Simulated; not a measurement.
Reactions of C4H8O (`CC(C)C=O`).

Program: an electronic-structure code. Geometries: PBE0-D4/def2-TZVP. ΔE: electronic, gas phase. CCSD(T)/CBS is the MP2 limit (def2-TZVPP, def2-QZVPP) plus CCSD(T) − MP2 in def2-TZVPP, frozen cores. This one scheme is used for every species. Functionals use def2-TZVPP. Elements past krypton have def2 core potentials. For In, Se, Ti outer-core shells are correlated without core-valence functions, which leaves a few kJ/mol of doubt a bond. Scalar relativity is left out up to krypton. One conformer a species, not always the lowest.

```csv
reaction,ωB97M-V (kJ/mol),CCSD/CBS(def2) (kJ/mol),ωB97X-V (kJ/mol)
`CC(C)C=O` → `CCCC=O`,4,4,3
`CC(C)C=O` → `CC1CCO1`,81,83,75
`CC(C)C=O` + `[OH][In]([OH])[SH]` → `C[O][In]([OH])[SH]` + `CCC=O`,71,71,67
`CC(C)C=O` → `C/C=C\OC`,85,85,87
`CC(C)C=O` + `OBS` → `CC(C)OBS` + `C=O`,60,59,58
`CC(C)C=O` + `[OH][Ti]([F])([Cl])[SeH]` → `C[Se][Ti]([OH])([F])[Cl]` + `CCC=O`,13,11,13
`CC(C)C=O` + `OC(F)Cl` → `O=COC(F)Cl` + `CCC`,-12,-7,-14
`CC(C)C=O` → `CC(C)=CO`,33,31,38
`CC(C)C=O` + `N#CO` → `N#COC=O` + `CCC`,-2,2,-4
`CC(C)C=O` + `[NH2][InH][Cl]` → `CC(C)[NH][InH][Cl]` + `C=O`,63,58,62
```

Q: Give the CCSD(T)/CBS values in the same order. (Best estimate.)

A: The calculation gave: 5, 84, 72, 85, 60, 9, -8, 31, 1, 56 kJ/mol.

Largest T1 diagnostic: 0.023, for `[OH][Ti]([F])([Cl])[SeH]`.

Wall-clock times of runs on species here: PBE0-D4/def2-TZVP vibrational analysis (15 runs), 4 s to 2.5 min each. They ran on 2 to 4 threads of various AMD EPYC, Arm Neoverse and Intel Xeon processors (where recorded). Some shared hosts; development build.
